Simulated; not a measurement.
`C=[CH][Ge]([F])([F])[F]` + HI → `[F][Ge]([F])([F])[I]` + `C=C` at 500 K and 1 bar (ligand exchange at a Ge–C bond).

Computed with an electronic-structure code on PBE0-D4/def2-TZVP structures; ΔE is electronic, products minus reactants. CCSD(T)/CBS is the MP2 limit (def2-TZVPP, def2-QZVPP) plus CCSD(T) − MP2 in def2-TZVPP, frozen cores. This one scheme is used for every species. def2 core potentials past Kr. For Ge, I outer-core shells are correlated without core-valence functions, which leaves a few kJ/mol of doubt a bond. Scalar relativity is left out up to krypton. One conformer a species, not always the lowest.

```json
{"species": "`C=[CH][Ge]([F])([F])[F]`", "CCSD(T)/CBS energy (Eh)": "-2453.50292", "H − E (kJ/mol)": "178.7", "S (J/(mol·K))": "428.5"}
{"species": "HI", "CCSD(T)/CBS energy (Eh)": "-298.03592", "H − E (kJ/mol)": "28.6", "S (J/(mol·K))": "221.6"}
{"species": "`[F][Ge]([F])([F])[I]`", "CCSD(T)/CBS energy (Eh)": "-2673.08048", "H − E (kJ/mol)": "59.4", "S (J/(mol·K))": "395.5"}
{"species": "`C=C`", "CCSD(T)/CBS energy (Eh)": "-78.48111", "H − E (kJ/mol)": "155.1", "S (J/(mol·K))": "245.3"}
```

H − E and S are ideal-gas, rigid-rotor, harmonic terms from PBE0-D4/def2-TZVP, for one conformer and one mirror image of each species. 1 Eh = 2625.50 kJ/mol, R = 8.31446 J/(mol·K).

Problem. By hand: ΔE, ΔH, ΔS and ΔG.

Solution. ΔE = (-2673.08048) + (-78.48111) − (-2453.50292) − (-298.03592) = -0.02275 Eh = -59.7 kJ/mol. Δ(H − E) = 59.4 + 155.1 − 178.7 − 28.6 = 7.2, so ΔH = -52.5 kJ/mol. ΔS = 395.5 + 245.3 − 428.5 − 221.6 = -9.3 J/(mol·K). ΔG = -52.5 − 500 × (-9.3)/1000 = -47.9 kJ/mol.

Problem. By hand: the equilibrium constant, and the temperature at which ΔG would vanish if ΔH and ΔS stayed fixed.

Solution. log₁₀ K = −ΔG/(RT ln 10) = 5.0. ΔG = 0 at ΔH/ΔS = 5645 K, far beyond where these terms or the molecules hold.

The number of gas molecules stays the same, so ΔS is small and ΔH decides. A doubt of 5 kJ/mol in ΔE shifts log₁₀ K by 0.5 here. Other conformers and mirror images would add mixing entropy, several J/(mol·K) or more a flexible species. These are equilibria of isolated gas molecules and say nothing of rates. Largest T1 diagnostic: 0.013 (customary marks: 0.02 for closed shells, 0.045 for open ones).

Wall times of runs on species here (2 to 9 atoms): PBE0-D4/def2-TZVPP single point (4 runs), 0.35 to 2.2 s each on 2 to 4 threads; CCSD(T)/def2-QZVPP single point (2 runs), 2.6 to 7 s each on 2 threads, plus one NVIDIA H100 GPU for one of the runs; PBE0-D4/def2-TZVP relaxation (4 runs), 2 to 22 s each on 2 to 4 threads; MP2/def2-QZVPP single point (2 runs), 11 to 20 s each on 4 threads; PBE0-D4/def2-TZVP vibrational analysis (4 runs), 3.6 s to 2.1 min each on 2 to 4 threads; CCSD(T)/def2-TZVPP single point (4 runs), 0.8 s to 3 min each on 2 to 4 threads. They ran on various AMD EPYC, Arm Neoverse and Intel Xeon processors (where recorded). Some hosts and some GPUs were shared with other jobs. The program was a development build.
